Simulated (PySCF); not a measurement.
A calculated (PBE0, PySCF 2.14, ANO-RCC-VTZP, scalar relativity by spin-free X2C-1e) atom or ion has these occupied shells.

| shell | electrons | orbital energy (eV) | rms radius, mean of both spins (bohr) |
| --- | --- | --- | --- |
| 1s α | 1 | -103896.3 | 0.0163 |
| 1s β | 1 | -103896.3 | 0.0163 |
| 2s α | 1 | -19139.5 | 0.0661 |
| 2s β | 1 | -19139.5 | 0.0661 |
| 2p α | 3 | -16243.7 | 0.0617 |
| 2p β | 3 | -16243.7 | 0.0617 |
| 3s α | 1 | -4774.1 | 0.169 |
| 3s β | 1 | -4774.1 | 0.169 |
| 3p α | 3 | -3953.1 | 0.173 |
| 3p β | 3 | -3953.1 | 0.173 |
| 3d α | 5 | -3140.8 | 0.158 |
| 3d β | 5 | -3140.8 | 0.158 |
| 4s α | 1 | -1187.4 | 0.366 |
| 4s β | 1 | -1187.4 | 0.366 |
| 4p α | 3 | -915.89 | 0.391 |
| 4p β | 3 | -915.88 | 0.391 |
| 4d α | 5 | -610.79 | 0.412 |
| 4d β | 5 | -610.79 | 0.412 |
| 4f α | 7 | -287.01 | 0.420 |
| 4f β | 7 | -287.00 | 0.420 |
| 5s α | 1 | -256.02 | 0.777 |
| 5s β | 1 | -256.01 | 0.777 |
| 5p α | 3 | -173.78 | 0.873 |
| 5p β | 3 | -173.76 | 0.873 |
| 5d α | 5 | -79.273 | 1.06 |
| 5d β | 5 | -79.257 | 1.06 |
| 6s α | 1 | -44.250 | 1.78 |
| 6s β | 1 | -44.182 | 1.78 |
| 6p α | 3 | -25.054 | 2.19 |
| 6p β | 3 | -24.986 | 2.19 |
| 7p α | 1 | -6.069 | 6.04 |

Question: Name the element and its charge.

Answer: Ra⁺ (radium, charge +1), in [Rn] 7p1, 2P determinant (an excited configuration).
